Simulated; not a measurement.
Values are calculated unless marked as measured or tabulated.
B3+, 2 electrons, occupied as 1s1 2s1 (not the ground configuration).

Code: a radial shooting solver on a logarithmic mesh with Libxc functionals. Model: Dirac Kohn-Sham, BLYP, spin-unpolarised, spherical densities, point nucleus.

Energy parts (hartree):
part                     energy
total                 -14.44700
kinetic                14.42505
electron-nucleus      -29.99462
Hartree                 2.78247
exchange-correlation   -1.65990

Orbitals (lengths in bohr, moments of r in powers of bohr; <r^-3> diverges for s and p1/2):
\begin{tabular}{lrrrrr}
orbital & occ. & eigenvalue (hartree) & <1/r> & <r> & <r^-3> \\ \hline
1s1/2 & 1 & -10.17530 & 4.925 & 0.3072 & - \\
2s1/2 & 1 & -1.92825 & 1.074 & 1.370 & - \\
\end{tabular}

The highest occupied level is 2s1/2 at -52.470 eV. Summed over all electrons, <r^2> = 2.325 bohr^2, which gives a Langevin (diamagnetic) susceptibility term of -1.84 x 10^-6 cm^3/mol.

Timing: the run behind this took 0.04 s of wall time on one thread (processor not recorded).
